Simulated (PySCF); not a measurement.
## [AtO2]-: from structure and modes to constants

Computed with PBE0/[At def2-TZVPD with ECP60, O def2-TZVPD], scalar-relativistic core potentials, density fitting, no spin–orbit coupling, PySCF.

The singlet minimum has C2v symmetry. Masses (u): At 209.98713, O 15.99492.

```xyz
3
charge -1 multiplicity 1, angstrom
At    0.0000    0.0000   -0.1503
O     1.5772    0.0000    1.0067
O    -1.5772    0.0000    1.0067
```

Harmonic wavenumbers (cm⁻¹): 219.6 (a1, ×1), 667.9 (b2, ×1), 670.9 (a1, ×1).

(1) Find the principal moments of inertia and the rotational constants. What kind of rotor is it?

(2) What is the harmonic zero-point energy?

(3) Find the vibrational entropy and heat capacity at 298.15 K.

(4) Give the standard entropy (298.15 K, 1 bar) by its translational, rotational, vibrational and spin parts, and Cp.

Answers

(1) About the centre of mass I = 37.161, 79.578, 116.74 u Å². With B = 16.8576/I this gives 0.4536, 0.2118, 0.1444 cm⁻¹. The molecule is an asymmetric top with κ = -0.56.

(2) Half the sum of all 3 wavenumbers, 1558/2 = 779 cm⁻¹, which is 9.3 kJ/mol (1 cm⁻¹ = 0.0119627 kJ/mol).

(3) With u = 1.43878 ω/T, each mode gives S = R[u/(eᵘ−1) − ln(1−e⁻ᵘ)] and C = R u² eᵘ/(eᵘ−1)².
| ω (cm⁻¹) | u | S (J/(mol K)) | C (J/(mol K)) |
| --- | --- | --- | --- |
| 219.6 | 1.060 | 8.21 | 7.58 |
| 667.9 | 3.223 | 1.45 | 3.73 |
| 670.9 | 3.237 | 1.43 | 3.71 |
The sums over all modes are S = 11.1 and C = 15.0 J/(mol K); the softest mode gives 74 % of the entropy.

(4) Sackur–Tetrode with M = 241.98 u gives 177.3; rotation with symmetry number 2 gives 95.8; vibration 11.1; spin R ln 1 = 0.0. The total is 284.2 J/(mol K), and Cp = 4 R + 15.0 = 48.3 J/(mol K).

This need not be the most stable arrangement of these atoms. The lowest empty level of this anion is unbound, so it and the gap depend on the basis. Spin–orbit coupling, left out here, can matter for elements this heavy.

Cost: the PySCF run behind this (3 atoms in its input) took 2.2 min (wall time) on 2 threads (processor not recorded).
